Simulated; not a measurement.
C₁₀H₁₀O₂Ru⁺, that is RuCp(CO)2(eta1-allyl) with one electron fewer. The state is a doublet with charge 1. Geometry PBE-D4/def2-SVP, that of the neutral singlet; atoms count from 1.

```tsv
atom	x (Å)	y (Å)	z (Å)
Ru1	0.036	-0.529	-0.367
C2	0.125	-2.799	-0.068
C3	-1.242	-2.423	-0.229
C4	-1.599	-1.550	0.868
C5	-0.446	-1.409	1.703
C6	0.627	-2.162	1.130
H7	0.694	-3.462	-0.731
H8	-1.910	-2.747	-1.036
H9	-2.586	-1.107	1.048
H10	-0.386	-0.800	2.614
H11	1.636	-2.269	1.545
C12	-0.949	0.420	-1.619
O13	-1.603	0.980	-2.404
C14	1.589	-0.304	-1.353
O15	2.574	-0.227	-1.975
C16	0.418	1.330	0.679
C17	0.846	2.475	-0.158
C18	0.089	3.546	-0.478
H19	1.208	1.051	1.406
H20	-0.521	1.561	1.223
H21	1.874	2.423	-0.563
H22	-0.947	3.647	-0.112
H23	0.473	4.353	-1.122
```

In the def2 sets Ru takes a core potential; there is no spin–orbit coupling. Single mean-field runs in def2-TZVP are fitted with def2-universal-jkfit.

(1) Estimate the Mulliken populations from the PBE0/def2-TZVP orbitals of the program.

(2) Where does the spin sit?

(3) And the Mayer bond orders between bonded heavy atoms (over 0.3)?

## Answers

(1) 
```csv
atom,charge (e),spin (α − β),d electrons
Ru1,0.45,0.12,6.60
C2,-0.11,0.09,–
C3,-0.10,0.09,–
C4,-0.15,-0.01,–
C5,-0.06,0.06,–
C6,-0.15,-0.01,–
H7,0.20,0.00,–
H8,0.20,0.00,–
H9,0.19,0.00,–
H10,0.18,0.00,–
H11,0.19,0.00,–
C12,0.00,-0.01,–
O13,-0.08,0.02,–
C14,-0.01,-0.01,–
O15,-0.08,0.04,–
C16,-0.33,0.22,–
C17,-0.09,-0.03,–
C18,-0.18,0.47,–
H19,0.19,0.01,–
H20,0.17,0.00,–
H21,0.18,0.00,–
H22,0.18,-0.02,–
H23,0.19,-0.02,–
```
Mulliken values and Mayer orders depend strongly on the basis.

(2) Summed by element: Ru 0.12, C 0.86, H -0.04, O 0.06, of 1 unpaired in all. Largest on single atoms: C18 0.47, C16 0.22, Ru1 0.12.

(3) Ru1–C2 0.42 (2.29 Å); Ru1–C3 0.43 (2.29 Å); Ru1–C4 0.41 (2.29 Å); Ru1–C5 0.39 (2.30 Å); Ru1–C6 0.41 (2.29 Å); Ru1–C12 1.10 (1.85 Å); Ru1–C14 1.09 (1.85 Å); Ru1–C16 0.69 (2.17 Å); C2–C3 1.22 (1.43 Å); C2–C6 1.19 (1.45 Å); C3–C4 1.18 (1.45 Å); C4–C5 1.23 (1.43 Å); C5–C6 1.22 (1.43 Å); C12–O13 2.27 (1.17 Å); C14–O15 2.27 (1.17 Å); C16–C17 1.19 (1.48 Å); C17–C18 1.60 (1.35 Å).
